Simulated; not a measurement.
The numbers below are computed, except where a source is named.
All-electron atom: Sg XV in [Rn] 5f6 (the NIST ground configuration). Code: a radial shooting solver on a logarithmic mesh with Libxc functionals. Model: non-relativistic Kohn-Sham, PBE, spin-polarised, spherical densities, point nucleus; open shells are filled with parallel spins first (spin-orbit coupling, left out, can overturn this in heavy ions); relativity is left out, which matters for an element this heavy.

Normalised radial functions P(r) = r R(r), r in bohr:

r            5d up  5d down    5f up
0.0008358   0.0000   0.0000   0.0000
0.001106    0.0000   0.0000   0.0000
0.001475    0.0001   0.0001   0.0000
0.001952    0.0002   0.0002   0.0000
0.002603    0.0004   0.0004   0.0000
0.003444    0.0008   0.0008   0.0000
0.004593    0.0019   0.0019   0.0000
0.006078    0.0042   0.0042   0.0001
0.008106    0.0093   0.0093   0.0002
0.01073     0.0197   0.0197   0.0005
0.01431     0.0412   0.0412   0.0013
0.01893     0.0811   0.0812   0.0037
0.02525     0.1541   0.1543   0.0099
0.0334      0.2676   0.2678   0.0248
0.04455     0.4257   0.4260   0.0600
0.05895     0.5790   0.5795   0.1311
0.07862     0.6290   0.6294   0.2643
0.104       0.4282   0.4281   0.4595
0.1387     -0.0950  -0.0957   0.6800
0.1836     -0.6869  -0.6879   0.7802
0.2448     -0.8524  -0.8524   0.5749
0.324      -0.2287  -0.2261  -0.0037
0.4321      0.8555   0.8594  -0.7817
0.5717      1.4787   1.4784  -1.2918
0.7625      1.2403   1.2372  -1.2531
1.009       0.6127   0.6142  -0.8083
1.346       0.1674   0.1706  -0.3321
1.78        0.0242   0.0251  -0.0828
2.375       0.0014   0.0015  -0.0099
3.142       0.0000   0.0000  -0.0005

5d up: eigenvalue -484.09 eV, 2 radial nodes at r = 0.133, 0.345 bohr, <r> = 0.640 bohr, 90 % of the charge inside 0.914 bohr. 5d down: eigenvalue -477.99 eV, 2 radial nodes at r = 0.133, 0.345 bohr, <r> = 0.640 bohr, 90 % of the charge inside 0.915 bohr. 5f up: eigenvalue -319.99 eV, 1 radial node at r = 0.324 bohr, <r> = 0.713 bohr, 90 % of the charge inside 1.05 bohr.

Run time: the calculation behind this took 0.23 s (wall time) on one thread (processor not recorded).
